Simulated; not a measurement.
`C[CH2][In]([NH2])[SH]`, charge 0, multiplicity 1.

(1) Give a relaxed structure at PBE0-D4/def2-TZVP (the Gaussian-basis code of the program). (An estimate is asked.)

## Answers

(1) The program gave:
```xyz
13

C     0.4481   -1.9781   -0.2241
C     0.1798   -0.8898    0.8046
In   -0.2380    1.0364   -0.0622
N    -0.8118    2.7120    0.9000
S    -0.2431    1.3372   -2.4454
H     0.6538   -2.9397    0.2570
H     1.3108   -1.7411   -0.8522
H    -0.4049   -2.1271   -0.8910
H    -0.6762   -1.1429    1.4359
H     1.0323   -0.7615    1.4769
H    -0.7617    3.5957    0.4165
H    -0.5788    2.8403    1.8725
H     0.0896    0.0587   -2.6885
```
This is one stationary point; other conformers may exist.

Wall-clock time of a run on this molecule (13 atoms): PBE0-D4/def2-TZVP relaxation, 22 s. It ran on one NVIDIA H100 GPU, with 2 threads of AMD EPYC 7R13. The host and GPU were shared with other jobs. The program was a development build.
